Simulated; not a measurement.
Consider the cleavage of the Si–B bond: `CB(O)[SiH2][AlH2]` + HCl → `[AlH2][SiH2]Cl` + `CBO`.

Gas-phase electronic energies from the program, PBE0-D4/def2-TZVP geometries. CBS: MP2 limit from def2 TZ/QZ plus the TZ coupled-cluster correction, frozen cores. This one scheme is used for every species. One conformer a species, not always the lowest.

```
            species  CCSD(T)/CBS(def2) energy (Eh)
`CB(O)[SiH2][AlH2]`                     -673.95954
                HCl                     -460.38127
   `[AlH2][SiH2]Cl`                     -993.29495
              `CBO`                     -141.08489
```

(1) Work out ΔE.

Largest T1 diagnostic among the species: 0.014.

## Answers

(1) ΔE = (-993.29495) + (-141.08489) − (-673.95954) − (-460.38127) = -0.03903 Eh = -102.5 kJ/mol.

From PBE to PBE0 (25 % exact exchange), in def2-TZVPP and without D4, ΔE moves by −7.1 kJ/mol. At CCSD(T), def2-SVP lies +13.1 kJ/mol from the extrapolated value and def2-TZVPP +5.2 kJ/mol. The D4 term adds +5.8 kJ/mol with B3LYP and +3.6 kJ/mol with PBE0; it sums over pairs of atoms, weighted by their polarisabilities, and B3LYP, whose exchange is more repulsive, gets the larger term.

B3LYP here is the variant with VWN-RPA as its local correlation; programs differ in this.

Wall-clock times of runs on species here (2 to 13 atoms): CCSD(T)/def2-SVP single point (4 runs), 0.1 to 6 s each; PBE0-D4/def2-TZVP vibrational analysis (4 runs), 1.5 s to 3.4 min each. They ran on 2 to 4 threads of Arm Neoverse V1 (where recorded). Some hosts were shared with other jobs. The program was a development build.
